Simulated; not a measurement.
All-electron atom: Fl in [Rn] 5f14 6d10 7s2 7p2 (a chosen configuration; the ground configuration is not known). Method: Dirac Kohn-Sham, exchange-only PBE, spin-unpolarised, spherical densities, finite nucleus; open shells are shared between the two j in proportion to 2j + 1; Fermi nuclear charge, rms radius 6.1 fm (estimated from 0.836 A^(1/3) + 0.57 fm); computed with a radial shooting solver on a logarithmic mesh with Libxc functionals.

Spin-orbit splittings of the eigenvalues, e(l+1/2) - e(l-1/2), with zeta = 2 splitting/(2l+1) and mean radii in bohr:

shell  occ.  splitting (eV)  zeta (eV)  <r> j=l-1/2  <r> j=l+1/2
2p        6           12010       8009      0.02992      0.04369
3p        6            2913       1942      0.09524       0.1198
3d       10           485.9      194.3       0.1020       0.1085
4p        6           834.7      556.5       0.2170       0.2615
4d       10           132.0      52.82       0.2527       0.2644
4f       14           39.07      11.16       0.2434       0.2488
5p        6           242.0      161.3       0.4436       0.5302
5d       10           33.82      13.53       0.5584       0.5837
5f       14           7.369      2.106       0.6668       0.6826
6p        6           52.52      35.01       0.9402        1.167
6d       10           4.301      1.720        1.490        1.606
7p        2           3.848      2.565        2.749        4.229

Cost: the calculation behind this needed 0.17 s of wall time on one thread (processor not recorded).
